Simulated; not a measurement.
Ideal-gas functions of CH₅B₂F (`BCBF`) at 400 K and 1 bar, from a frequency run at PBE0-D4/def2-TZVP.

Molar mass 57.67 g/mol, point group C1 (symmetry number 1), electronic degeneracy 1, moments of inertia 23.202, 119.902, 121.421 u Å². Harmonic wavenumbers (cm⁻¹, unscaled): 72, 166, 246, 416, 692, 736, 822, 949, 1009, 1039, 1085, 1115, 1140, 1250, 1355, 1415, 2577, 2612, 2659, 3010, 3134.

Use S(trans) = R[1.5 ln M + 2.5 ln T − 1.1517]; rotational temperatures θ = 24.2544 K / I; S(rot) = R[ln(√π/σ · √(T³/θAθBθC)) + 1.5]; for each mode x = 1.438777 ν̃/T, S = R[x/(eˣ − 1) − ln(1 − e⁻ˣ)] and H = RT x/(eˣ − 1); 1 cm⁻¹ = 0.0119627 kJ/mol; R = 8.31446 J/(mol·K).

Task: By hand: the entropy, in J/(mol·K).

Result: Translation 165.5. Rotation: θ = 1.0454, 0.2023, 0.1998 K, giving 105.1. Vibration, mode by mode: 19.57, 12.72, 9.60, 5.70, 2.59, 2.29, 1.79, 1.24, 1.05, 0.96, 0.84, 0.77, 0.71, 0.51, 0.38, 0.31, 0.01, 0.01, 0.01, 0.00, 0.00, in all 61.1. Electronic 0.0. Sum 331.7 J/(mol·K).

Task: By hand: H − E and G − E in kJ/mol, counted from the electronic energy.

Result: Zero-point energy ½ × 27499 × 0.0119627 = 164.5; thermal vibration 13.0; translation, rotation and pV give 4 RT = 13.3. H − E = 190.8 kJ/mol, and G − E = 190.8 − 400 × 331.7/1000 = 58.1 kJ/mol.

Vibration gives 18 % of the entropy, 19.6 J/(mol·K) of it from the mode under 150 cm⁻¹: soft modes count most, and the harmonic formula is weakest for them. The sum counts one conformer and one mirror image; others add a mixing term.

Wall times of runs on this molecule (9 atoms): PBE0-D4/def2-TZVP relaxation, 19 s; PBE0-D4/def2-TZVP vibrational analysis, 83 s. They ran on 2 threads of Arm Neoverse V2. The hosts were shared, and the program was a development build.
